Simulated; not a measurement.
`CO[CH](C)[AlH2]` + H₂ → `CCOC` + `[AlH3]` at 400 K and 1 bar (hydrogenolysis of a C–Al bond).

Computed with an electronic-structure code on PBE0-D4/def2-TZVP structures; ΔE is electronic, products minus reactants. CBS: MP2 limit from def2 TZ/QZ plus the TZ coupled-cluster correction, frozen cores. This one scheme is used for every species. One conformer a species, not always the lowest.

| species | CCSD(T)/CBS energy (Eh) | H − E (kJ/mol) | S (J/(mol·K)) |
| --- | --- | --- | --- |
| `CO[CH](C)[AlH2]` | -436.71402 | 326.4 | 401.8 |
| H₂ | -1.17544 | 38.0 | 139.0 |
| `CCOC` | -194.12862 | 310.8 | 329.1 |
| `[AlH3]` | -243.78045 | 63.6 | 220.9 |

H − E and S are ideal-gas, rigid-rotor, harmonic terms from PBE0-D4/def2-TZVP, for one conformer and one mirror image of each species. For small species the MP2-based limit differs from directly extrapolated CCSD(T) by up to some mEh (0.8 for H₂); such offsets cancel only in part. 1 Eh = 2625.50 kJ/mol, R = 8.31446 J/(mol·K).

Problem. By hand: ΔE, ΔH, ΔS and ΔG.

Solution. ΔE = (-194.12862) + (-243.78045) − (-436.71402) − (-1.17544) = -0.01961 Eh = -51.5 kJ/mol. Δ(H − E) = 310.8 + 63.6 − 326.4 − 38.0 = 10.0, so ΔH = -41.5 kJ/mol. ΔS = 329.1 + 220.9 − 401.8 − 139.0 = 9.2 J/(mol·K). ΔG = -41.5 − 400 × (9.2)/1000 = -45.2 kJ/mol.

Problem. By hand: the equilibrium constant, and the temperature at which ΔG would vanish if ΔH and ΔS stayed fixed.

Solution. log₁₀ K = −ΔG/(RT ln 10) = 5.9. ΔH and −TΔS have one sign here, so there is no such temperature.

The number of gas molecules stays the same, so ΔS is small and ΔH decides. A doubt of 5 kJ/mol in ΔE shifts log₁₀ K by 0.7 here. Other conformers and mirror images would add mixing entropy, several J/(mol·K) or more a flexible species. These are equilibria of isolated gas molecules and say nothing of rates. Largest T1 diagnostic: 0.011 (customary marks: 0.02 for closed shells, 0.045 for open ones).

ΔS is within the doubt of such terms, so its sign, and with it that verdict, could turn.

Wall times of runs on species here (2 to 14 atoms): PBE0-D4/def2-TZVP relaxation (4 runs), 0.15 to 31 s each; PBE0-D4/def2-TZVP vibrational analysis (4 runs), 0.15 s to 5.2 min each. They ran on 2 to 4 threads of Intel Xeon Platinum 8581C (where recorded). Some hosts were shared, and the program was a development build.
